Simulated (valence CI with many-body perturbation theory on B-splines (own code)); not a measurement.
Cm¹⁴⁺: one-electron terms

Calculated by valence CI with perturbative core correlation (CI+MBPT): four valence electrons over a frozen Dirac-Fock core [Xe] 4f14 5d10, radial functions for each j: 8 s, 8 p, 9 d, 9 f, 6 g, 3 h, 2 i, with the one-electron correlation potential Σ1 (screened to all orders), the two-electron term Σ2, the three-electron term Σ3, Breit, model QED; selected single and double excitations, second order for the rest, scaled by the run's own slope (own B-spline code, finite nucleus).

No measured spectrum was set against this ion. As an estimate, terms of the open shell hold to a few per cent of their energy, and close levels can change places; configurations with another count of f electrons can be misplaced by thousands of cm⁻¹. Core correlation moves these levels by up to 30000 cm⁻¹, and in measured spectra 5 to 20 % of such shifts remained as error; rates that hang on mixing are uncertain with them.

These are the spectroscopic orbitals of the CI (the correlating ones are not listed), shaped by the core and the other valence electrons. h is the expectation value of the core's Dirac-Fock operator, without the valence repulsion; Σ1 is computed up to l = 3 at one energy for each symmetry, that of its lowest orbital but kept below the first core excitation, so for empty shells it is not the orbital's own correlation shift; Breit and QED include the response of the core.

| Orbital | h (hartree) | Σ1 (cm⁻¹) | Breit (cm⁻¹) | QED (cm⁻¹) | ⟨r⟩ (bohr) |
| --- | --- | --- | --- | --- | --- |
| 6s1/2 | -12.181 | -22169 | 1927 | 1923 | 1.191 |
| 7s1/2 | -7.3325 | -6608 | 862 | 828 | 1.992 |
| 8s1/2 | -4.9303 | -2986 | 443 | 429 | 3.000 |
| 6p1/2 | -11.128 | -21347 | 3042 | 201 | 1.253 |
| 7p1/2 | -6.8101 | -6269 | 1285 | 82.2 | 2.114 |
| 8p1/2 | -4.6393 | -2977 | 690 | 44.9 | 3.151 |
| 6p3/2 | -10.252 | -18223 | 1262 | 266 | 1.369 |
| 7p3/2 | -6.3979 | -5727 | 564 | 117 | 2.258 |
| 8p3/2 | -4.4079 | -2792 | 372 | 65.6 | 3.322 |
| 6d3/2 | -8.6658 | -12283 | 724 | -89.9 | 1.549 |
| 7d3/2 | -5.5939 | -4723 | 369 | -44.1 | 2.501 |
| 8d3/2 | -3.9372 | -2466 | 217 | -25.5 | 3.645 |
| 6d5/2 | -8.5148 | -11388 | 375 | -33.3 | 1.581 |
| 7d5/2 | -5.5175 | -4487 | 197 | -16.1 | 2.539 |
| 8d5/2 | -3.8924 | -2364 | 121 | -9.2 | 3.689 |
| 5f5/2 | -11.196 | -20353 | -267 | -276 | 0.9466 |
| 6f5/2 | -6.6596 | -6639 | -5.0 | -85.5 | 1.899 |
| 5f7/2 | -11.118 | -19383 | -734 | -212 | 0.9580 |
| 6f7/2 | -6.6231 | -6531 | -164 | -63.3 | 1.912 |
| 5g7/2 | -6.977 |  | -284 | -34.9 | 1.464 |
| 5g9/2 | -6.9803 |  | -331 | -31.5 | 1.463 |

Among the shells of the start configuration 5f1 6s2 6p1, Σ1 is largest in size for 6s1/2, where it is 0.83 % of h.

Lowest root of each symmetry, sizes in configuration state functions:

| J | Parity | Roots | Reference | Variational | Second order | Change by selected CI (cm⁻¹) | Change by second order (cm⁻¹) |
| --- | --- | --- | --- | --- | --- | --- | --- |
| 0 | even | 4 | 23 | 12032 | 260820 | -11512 | -9 |
| 1 | even | 3 | 44 | 22289 | 610864 | -11401 | -38 |
| 2 | even | 8 | 74 | 40000 | 1403105 | -12094 | -31 |
| 3 | even | 5 | 73 | 39125 | 1285494 | -11594 | -28 |
| 4 | even | 6 | 77 | 37512 | 1578534 | -12062 | -46 |
| 5 | even | 2 | 58 | 27112 | 1047885 | -9687 | -48 |
| 6 | even | 2 | 47 | 22551 | 726695 | -9854 | -37 |
| 0 | odd | 3 | 14 | 16465 | 257408 | -8330 | -11 |
| 1 | odd | 5 | 43 | 38095 | 608578 | -7916 | -24 |
| 2 | odd | 9 | 61 | 38767 | 1105518 | -7487 | -56 |
| 3 | odd | 10 | 62 | 38653 | 1459705 | -8093 | -78 |
| 4 | odd | 10 | 55 | 38070 | 1442925 | -8193 | -94 |
| 5 | odd | 8 | 42 | 37649 | 1316647 | -6835 | -81 |
| 6 | odd | 5 | 25 | 36814 | 935521 | -6956 | -40 |
| 7 | odd | 3 | 13 | 37325 | 639521 | -8863 | -47 |

The calculation behind this took 7.3 min of wall time on one thread of Intel Xeon at 2.3 GHz. The host was shared, so the time is rough.
